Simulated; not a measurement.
`B[SiH](C)CF` + `O[SiH](F)F` → `C[SiH](O)CF` + `B[SiH](F)F`  (redistribution)

Isolated molecules relaxed with PBE0-D4/def2-TZVP; ΔE leaves out vibrations. CCSD(T)/CBS is the MP2 limit (def2-TZVPP, def2-QZVPP) plus CCSD(T) − MP2 in def2-TZVPP, frozen cores. DFT in def2-TZVPP. B3LYP here is the variant with VWN-RPA as its local correlation; programs differ in this. Each species was taken in one conformer, which may not be the lowest.

```tsv
level	ΔE (kJ/mol)
r2SCANh-D4	35.9
B3LYP	30.3
r2SCANh	35.6
CCSD/def2-SVP	36.2
```

What does CCSD(T)/CBS give? (Estimate.)

The calculation gave: +33.4 kJ/mol. The listed levels differ from it by 2.5, -3.1, 2.2, 2.8 kJ/mol.

Largest T1 diagnostic among the species: 0.012.

In def2-TZVPP, CCSD(T) changes the Hartree–Fock value by +5.3 kJ/mol (the triples alone add +0.9 kJ/mol) and MP2 changes it by +5.4 kJ/mol. At CCSD(T), def2-SVP lies +3.6 kJ/mol from the extrapolated value and def2-TZVPP +1.4 kJ/mol.

CCSD(T)/CBS has its own doubt, a few kJ/mol and more with outer-core shells, so smaller differences from it don't rank the levels.

Wall times of runs on species here (6 to 13 atoms): PBE0-D4/def2-TZVPP single point (4 runs), 2 to 3.6 s each; PBE0-D4/def2-TZVP vibrational analysis (4 runs), 49 s to 3.7 min each. They ran on 2 to 4 threads of Arm Neoverse V1 or Intel Xeon Platinum 8259CL (where recorded). Some hosts were shared, and the program was a development build.
